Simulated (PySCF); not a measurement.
Isomers of C6H11NSi2, one conformer each; single-point electronic energies without zero-point terms and without any empirical dispersion term.

Computed with PySCF at PBE0/pcSseg-1, non-relativistic, each on one gas-phase PBE0-D3(BJ)/def2-SVP geometry that isn't relaxed in the solvent. The solvent is an IEF-PCM continuum (van der Waals radii × 1.2). Only the electrostatic response of the medium enters.

```tsv
isomer	relative energy, gas (kJ/mol)	dipole (D)
`[SiH2](c1ccccc1)N[SiH3]`	0.0	1.31
`N[Si@@H]([SiH3])C1=CC=CC=C1`	38.3	1.40
`N[SiH2][SiH2]c1ccccc1`	48.2	1.80
`N#C[Si@@H](/C=C/[SiH3])C1CC1`	259.5	3.99
`N#C/C=C\C[SiH2]/C=C/[SiH3]`	281.0	3.81
`N#C/C=C/C[SiH2]/C=C/[SiH3]`	282.3	4.74
`CC#CC#CCN([SiH3])[SiH3]`	400.1	1.17
`[SiH3]N([SiH3])[C@@]12[C@@H]3[C@H]4[C@@H]3[C@@H]1[C@H]42`	494.6	0.68
```

How do the relative energies look in acetone (ε = 20.49)?

```tsv
isomer	relative energy, solvent (kJ/mol)	E(solvent) − E(gas) (kJ/mol)	dipole in solvent (D)
`[SiH2](c1ccccc1)N[SiH3]`	0.0	-14.9	1.65
`N[Si@@H]([SiH3])C1=CC=CC=C1`	33.6	-19.5	1.70
`N[SiH2][SiH2]c1ccccc1`	44.3	-18.8	2.25
`N#C[Si@@H](/C=C/[SiH3])C1CC1`	251.9	-22.5	5.13
`N#C/C=C\C[SiH2]/C=C/[SiH3]`	270.1	-25.8	5.37
`N#C/C=C/C[SiH2]/C=C/[SiH3]`	266.8	-30.4	6.42
`CC#CC#CCN([SiH3])[SiH3]`	397.8	-17.2	1.31
`[SiH3]N([SiH3])[C@@]12[C@@H]3[C@H]4[C@@H]3[C@@H]1[C@H]42`	503.2	-6.3	0.73
```

The lowest stays, but the order above it changes. Conformers: `[SiH3:1][NH:2][SiH2:3][c:4]1[cH:5][cH:6][cH:7][cH:8][cH:9]1` with Si1–N2–Si3–C4 -134°, N2–Si3–C4–C5 -151°; `[NH2:1][Si@@H:2]([SiH3:3])[c:4]1[cH:5][cH:6][cH:7][cH:8][cH:9]1` with H–N1–Si2–Si3 43° and -177°, N1–Si2–C4–C5 -31°; `[NH2:1][SiH2:2][SiH2:3][c:4]1[cH:5][cH:6][cH:7][cH:8][cH:9]1` with H–N1–Si2–Si3 172° and -50°, N1–Si2–Si3–C4 39°, Si2–Si3–C4–C5 -79°; `[N:1]#[C:2][Si@@H:3](/[CH:4]=[CH:5]/[SiH3:6])[CH:7]1[CH2:8][CH2:9]1` with C2–Si3–C4–C5 2°, C2–Si3–C7–C8 151°; `[N:1]#[C:2]/[CH:3]=[CH:4]\[CH2:5][SiH2:6]/[CH:7]=[CH:8]/[SiH3:9]` with C3–C4–C5–Si6 -101°, C4–C5–Si6–C7 59°, C5–Si6–C7–C8 52°; `[N:1]#[C:2]/[CH:3]=[CH:4]/[CH2:5][SiH2:6]/[CH:7]=[CH:8]/[SiH3:9]` with C3–C4–C5–Si6 -95°, C4–C5–Si6–C7 66°, C5–Si6–C7–C8 -85°; `[CH3:1][C:2]#[C:3][C:4]#[C:5][CH2:6][N:7]([SiH3:8])[SiH3:9]` with C5–C6–N7–Si8 -85°; `[SiH3:1][N:2]([SiH3:3])[C@@:4]12[C@@H:5]3[C@H:6]4[C@@H:7]3[C@@H:8]1[C@@H:9]24` with Si1–N2–C4–C5 88°. `N#C/C=C/C[SiH2]/C=C/[SiH3]` gains most from the continuum, and it has the largest gas-phase dipole. The gains span 24.1 kJ/mol, the gas-phase energies 494.6 kJ/mol.

Cost: 16 timed runs behind this (PBE0/pcSseg-1 NMR shielding; inputs of 20 atoms) took 25 to 60 s of wall time each (median 48 s), on one thread of AMD EPYC 9B45 or Arm Neoverse V1. The hosts were shared, so the times are rough.
